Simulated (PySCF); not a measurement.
**Dipole moment and polarisability of `Oc1cccnc1`**

C₅H₅NO.
SMILES with atom numbers: `[OH:1][c:2]1[cH:3][cH:4][cH:5][n:6][cH:7]1` (hydrogens: H8 on O1; H9 on C3; H10 on C4; H11 on C5; H12 on C7)

Cartesian coordinates in Å at the GFN2-xTB level; atoms count from 1:
```xyz
12
C5H5NO angstrom
O      2.222    0.713   -0.371
C      0.966    0.255   -0.140
C     -0.121    1.074   -0.436
C     -1.395    0.595   -0.195
C     -1.538   -0.682    0.329
N     -0.511   -1.463    0.611
C      0.707   -1.010    0.383
H      2.870    0.044   -0.118
H      0.054    2.058   -0.843
H     -2.260    1.203   -0.411
H     -2.513   -1.102    0.535
H      1.518   -1.686    0.630
```

Level: CAM-B3LYP/def2-SVPD (PySCF), static field, nuclei fixed, core orbitals frozen in the response. The polarisability tensor in these axes (au):

```
x    85.91  -0.05  -1.58
y    -0.05  68.31 -11.33
z    -1.58 -11.33  45.13
```

Problem. Give the principal values, the mean and the anisotropy Δα = √{½[(α1 − α2)² + (α2 − α3)² + (α1 − α3)²]}.

Solution. Principal values 40.47, 72.90 and 85.98 au; mean 66.45 au = 9.85 Å³ = 10.96 × 10⁻⁴⁰ C²·m²/J; Δα = 40.59 au (61 % of the mean).

Problem. What is the dipole moment, and where does it point?

Solution. (0.72, 0.90, -0.39) D, 1.22 D in size, pointing from the negative to the positive side. Measured along this direction, the outermost atoms are H11 at the negative end and O1 at the positive end.

Problem. Rayleigh depolarisation ratio (linearly polarised light, static tensor)?

Solution. ρ = 3Δα²/(45ᾱ² + 4Δα²) = 4943.2/(198709 + 6590.9) = 0.0241.

Problem. Molar refractivity from α?

Solution. Lorentz–Lorenz: R = (4π/3)N_A α = 2.5225 cm³/(mol·Å³) × 9.85 Å³ = 24.8 cm³/mol, in the limit of long wavelengths.

Problem. Sum over states: ᾱ = Σ f/ω², ω in Eh. What share falls to these 8 lowest TDDFT singlets (eV, f)? 5.08, 0.0045; 5.23, 0.0685; 5.80, 0.0001; 6.18, 0.0778; 6.24, 0.0000; 7.16, 0.0012; 7.23, 0.4317; 7.37, 0.0556.

Solution. They add up to 10.39 au, 15.6 % of the 66.45 au; the largest single term is 6.12 au, from the state at 7.23 eV. Terms in order: 0.13, 1.86, 0.00, 1.51, 0.00, 0.02, 6.12, 0.76 au. Higher excitations give the rest. The strengths listed sum to 0.639.

Problem. Along which axes do the principal values lie, and how far do the nuclei extend along each?

Solution. Largest value along (1.00, 0.03, -0.05), where the nuclei span 5.44 Å; middle along (-0.04, 0.93, -0.38), 4.08 Å; least along (0.03, 0.38, 0.93), 0.00 Å. The response follows the extents in order.

One conformer (not necessarily the lowest) at the GFN2-xTB geometry, without solvent, vibrations or thermal averaging.

Time and hardware: the TDDFT CAM-B3LYP/def2-SVPD run behind this (12 atoms in its input) needed 30 s of wall time on one thread (processor not recorded).
